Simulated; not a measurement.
A search over several starts for the lowest SCF solution of Al(NHMe2)H3 (C₂H₁₀AlN) at the given spin, in a small basis.

```yaml
crystal:
  periodic: [false, false, false]
  atoms:
    - {symbol: Al, position_ang: [0.158911, 0.306573, -1.798824]}
    - {symbol: N, position_ang: [0.170561, 0.314113, 0.264843]}
    - {symbol: C, position_ang: [0.957286, -0.808414, 0.806909]}
    - {symbol: C, position_ang: [-1.199518, 0.345931, 0.808160]}
    - {symbol: H, position_ang: [0.638510, 1.188852, 0.522156]}
    - {symbol: H, position_ang: [1.978641, -0.765997, 0.404315]}
    - {symbol: H, position_ang: [0.495149, -1.751445, 0.479351]}
    - {symbol: H, position_ang: [0.989579, -0.786719, 1.909889]}
    - {symbol: H, position_ang: [-1.198460, 0.396209, 1.910660]}
    - {symbol: H, position_ang: [-1.734664, 1.213199, 0.397237]}
    - {symbol: H, position_ang: [-1.724265, -0.566876, 0.489789]}
    - {symbol: H, position_ang: [1.741682, 0.320010, -2.084095]}
    - {symbol: H, position_ang: [-0.648084, 1.671755, -2.067845]}
    - {symbol: H, position_ang: [-0.625318, -1.077170, -2.042535]}
basis:
  gaussian: {orbitals: def2-SVP, initial_orbitals: start.molden}
hamiltonian: {xc: pbe0, dispersion: d4}
output: {orbitals: {seedname: orbitals}}
```

The file start.molden holds the orbitals of an earlier run on this structure, at another level or in another basis.

```sh
$ dft run in.yaml --threads 4 --pin off --events-out ev --progress --plain --max-ram 3916MiB
```

Shortened log:

```
Functional definition: PBE0
1294 factors; their error is unknown
mean field evaluation 1: about -10311.5461 eV, gradient 3.5e0 eV
mean field evaluation 2: about -10311.5729 eV, gradient 2.0e-2 eV
mean field evaluation 4: about -10311.6479 eV, gradient 1.4e-4 eV
mean field evaluation 8: about -10307.4626 eV, gradient 4.1e1 eV
mean field evaluation 16: about -10311.6477 eV, gradient 3.0e-1 eV
mean field -10311.64791473 eV, -378.9460713804 hartree, gradient 9.6e-6 eV, S^2 0.000000; 1 other end points of the search recorded, 0 dependent functions left out
reference -10311.64794727 eV, -378.9460725762 hartree; 21, 21 occupied and 89, 89 virtual orbitals, 1294 factors
Total energy: -10311.87138056 eV, -378.9542835980 hartree
```

It took 1.4 s on 4 threads of Arm Neoverse V2 on a shared host.
